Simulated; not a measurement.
```yaml
crystal:
  periodic: [false, false, false]
  atoms:
    - {symbol: F, position_ang: [0.669548, -2.291579, 0.193700]}
    - {symbol: Ga, position_ang: [0.853563, -0.597134, 0.578287]}
    - {symbol: F, position_ang: [1.680433, -0.342207, 2.091478]}
    - {symbol: C, position_ang: [0.067966, 0.790214, -0.516575]}
    - {symbol: Se, position_ang: [-1.839511, 0.670650, -0.033057]}
    - {symbol: H, position_ang: [0.389519, 1.778338, -0.191584]}
    - {symbol: H, position_ang: [0.196508, 0.692468, -1.590907]}
    - {symbol: H, position_ang: [-2.018016, -0.700760, -0.531332]}
basis:
  gaussian: {orbitals: def2-mTZVP, final_grid: {core_spheres: 8, valence_spheres: 7, degree: 23}}
hamiltonian: {xc: {name: LC-wPBE}}
scf: {lower_state_search: full}
```

```sh
$ dft run in.yaml --threads 4 --pin off --events-out ev --progress --plain --max-ram 10444MiB
```

It prints (some lines left out):

```
Functional definition: LC-wPBE
1347 factors; their error is unknown
408 factors; integrals over basis functions are off by at most 1.0e-5 eV
mean field evaluation 1: about -124227.1225 eV, gradient 6.2e1 eV
mean field evaluation 2: about -124225.6399 eV, gradient 7.9e1 eV
mean field evaluation 4: about -124232.7956 eV, gradient 2.2e0 eV
mean field evaluation 8: about -124232.8073 eV, gradient 5.7e-2 eV
mean field evaluation 16: about -124232.7460 eV, gradient 3.0e-4 eV
mean field -124232.74604880 eV, -4565.4692093136 hartree, gradient 8.0e-5 eV, S^2 0.000000; 0 other end points of the search recorded, 0 dependent functions left out
reference -124232.74604881 eV, -4565.4692093139 hartree; 46, 46 occupied and 92, 92 virtual orbitals, 1347 factors
Total energy: -124232.74604881 eV, -4565.4692093139 hartree
```

It took 1.5 s on 4 threads of an Arm Neoverse V2 on a shared host, with 0.25 GiB of host memory at the peak.
